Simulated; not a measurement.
Four-centre ligand exchange

Start structure (CH5ClMgO, singlet), relaxed at PBE0-D4/def2-TZVP:

Mg1  (-1.023, 0.230, 1.073)
O2  (-0.064, 0.115, -0.398)
C3  (0.465, 0.151, -1.670)
Cl4  (-2.444, 0.519, 2.707)
H5  (0.787, -0.764, 1.885)
H6  (0.407, -0.734, 2.538)
H7  (0.697, -0.858, -2.039)
H8  (1.399, 0.730, -1.701)
H9  (-0.224, 0.610, -2.393)
(Å)

The step: CH₃ClMgO ([CH3][O][Mg][Cl]) + H₂ → MgHCl ([MgH][Cl]) + CH₄O ([CH3][OH]) (still joined by a long Mg–O bond); bonds formed: Mg1–H6, O2–H5; bonds broken: H5–H6; bonds weakened to dative contacts: Mg1–O2. Program: an electronic-structure code. Basis: def2-TZVPP and def2-QZVPP. Cores are frozen in the correlated methods. The outer core shell of Li, Na, Mg and K is correlated. The def2 sets are not built for correlating such inner shells, so the correlated values are less sure here. Extrapolation: Hartree–Fock as exp(−7.88 √X), correlation as X^−2.97. Energies below are by CCSD(T) at an estimated basis limit (MP2 extrapolated from triple and quadruple zeta, plus CCSD(T) − MP2 in triple zeta).

(1) What are the electronic barrier and the energy of the step, from the start structure to the end structure? (An estimate is asked for; the value comes from the calculation.)

No T1 diagnostic of these runs exceeds 0.011.

Answers

(1) Computed: Barrier 0.722 eV; step energy 0.130 eV (uphill); reverse barrier, their difference, 0.592 eV. Barrier and step energy count from the start structure, the reverse barrier from the end structure.

The saddle point: One imaginary mode of 1073i cm⁻¹.
```tsv
pair	start (Å)	saddle (Å)	end (Å)
Mg1–H6	2.26	1.88	1.71
O2–H5	2.59	1.22	0.96
Mg1–O2	1.76	1.89	2.05
H5–H6	0.76	1.05	3.06
```

Zero-point energy (harmonic, PBE0-D4): ZPE is 1.528 eV at the start and 1.523 eV at the saddle, so the barrier goes from 0.722 to 0.717 eV.

Labels in which every atom is bracketed show which atoms are joined, not bond orders.

For scale, one of the runs: CCSD(T)/def2-TZVPP, 206 basis functions, launched by `dft run in.yaml --threads 4 --pin off --events-out ev --progress --plain --max-ram 9574MiB`. The run took 50 s on 4 CPU threads of an Intel Xeon Platinum 8259CL (shared host), with 3 GiB of host memory at its peak.
